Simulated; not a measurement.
Two members of one family (GaSb nanocrystals, H-capped), computed with an electronic-structure code in the gas phase; def2 core potentials for Sb, no spin–orbit coupling. Binding counts from free atoms in the multiplicity of their measured ground term, without zero-point energy. The structures are stationary points that may keep the symmetry of their start.

First: Ga6Sb6H18, cut from wurtzite (singlet, charge 0, PBE-D4/def2-SVP geometry).

```
atom   x (Å)   y (Å)   z (Å)
 Sb1  -0.449   2.343   1.961
 Ga2   1.400   0.457   2.558
 Ga3  -2.497  -1.377   2.138
 Sb4   0.168  -1.836   2.098
 Sb5   2.950   0.837   0.370
 Ga6   1.582  -3.184   0.230
 Ga7  -1.972   2.178  -0.271
 Sb8  -2.750  -0.346  -0.349
 Sb9   0.065   2.310  -2.049
Ga10   2.000   0.418  -2.130
Ga11  -1.879  -1.415  -2.675
Sb12   0.688  -1.870  -1.957
 H13  -1.471   2.564   3.316
 H14   0.296   3.894   2.018
 H15   2.181   0.821   3.879
 H16  -2.721  -0.167   3.139
 H17  -3.259  -2.755   2.205
 H18   0.522  -2.613   3.592
 H19   3.646   2.408   0.447
 H20   4.410  -0.035   0.565
 H21   3.095  -2.743   0.420
 H22   1.080  -4.676   0.177
 H23  -2.926   3.428  -0.404
 H24  -4.435  -0.082  -0.568
 H25   0.805   3.860  -1.938
 H26  -0.581   2.510  -3.620
 H27   3.089   0.762  -3.219
 H28  -2.602  -2.796  -2.912
 H29  -1.839  -0.222  -3.720
 H30   1.405  -2.672  -3.300
```

```csv
level,HOMO (eV),LUMO (eV),gap (eV),binding per atom (eV)
PBE-D4/def2-SVP,-5.99,-2.60,3.39,2.35
PBE-D4/def2-TZVP,-6.04,-2.67,3.37,2.35
PBE0-D4/def2-SVP,-6.91,-1.96,4.95,2.34
PBE0-D4/def2-TZVP,-6.91,-2.00,4.91,2.34
```

Second: Ga7Sb7H20, cut from zinc blende (singlet, charge 0, PBE-D4/def2-SVP geometry).

```
atom   x (Å)   y (Å)   z (Å)
 Ga1   0.703  -4.065   0.931
 Ga2  -3.146   2.739  -0.606
 Ga3  -1.088  -1.260  -1.989
 Ga4  -1.052  -0.253   2.366
 Ga5   3.362  -0.672   2.473
 Ga6   1.511   2.053  -0.485
 Ga7   3.326  -1.701  -1.989
 Sb8  -3.006   1.548   1.782
 Sb9  -1.203  -2.135   0.509
Sb10   2.830  -2.465   0.541
Sb11  -3.040   0.620  -2.227
Sb12  -0.652   3.666  -0.844
Sb13   1.212   0.041  -2.184
Sb14   1.248   0.990   1.927
 H15   0.515  -5.065  -0.277
 H16   0.548  -4.435   2.459
 H17  -4.320   3.764  -0.829
 H18  -1.372  -2.332  -3.112
 H19  -1.313  -0.721   3.851
 H20   3.033  -1.265   3.901
 H21   4.634   0.192   2.114
 H22   2.780   2.965  -0.706
 H23   2.974  -2.852  -3.011
 H24   4.600  -0.769  -2.062
 H25  -4.589   0.940   2.065
 H26  -3.092   2.836   2.919
 H27  -2.809  -2.739   0.662
 H28   4.110  -3.588   0.791
 H29  -4.625  -0.045  -2.191
 H30  -3.146   1.277  -3.814
 H31  -0.634   4.485  -2.356
 H32  -0.612   5.080   0.135
 H33   1.122   0.809  -3.723
 H34   1.191   2.354   2.977
```

Q: Estimate the same table for the second.

A: 
| level | HOMO (eV) | LUMO (eV) | gap (eV) | binding per atom (eV) |
| --- | --- | --- | --- | --- |
| PBE-D4/def2-SVP | -5.77 | -2.49 | 3.27 | 2.36 |
| PBE-D4/def2-TZVP | -5.83 | -2.56 | 3.27 | 2.37 |
| PBE0-D4/def2-SVP | -6.69 | -1.87 | 4.81 | 2.35 |
| PBE0-D4/def2-TZVP | -6.72 | -1.91 | 4.81 | 2.35 |

Wall times with 30 to 34 atoms in the input: PBE-D4/def2-SVP single point (3 runs), 12 to 22 s each; PBE-D4/def2-TZVP single point (4 runs), 18 to 24 s each; PBE0-D4/def2-TZVP single point (5 runs), 23 to 37 s each; PBE0-D4/def2-SVP single point (5 runs), 16 to 41 s each; PBE-D4/def2-SVP relaxation (2 runs), 42 to 66 s each. They ran on one NVIDIA H100 GPU, with 2 threads of AMD EPYC 7R13. Launch command: `dft run in.yaml --threads 2 --pin off --events-out ev --progress --plain --max-ram 32768MiB --backend cuda --devices 0, --max-vram 18GiB`. The times give a sense of scale, and aren't a controlled comparison. The hosts and some GPUs were shared, so the times are rough. The program was a development build.
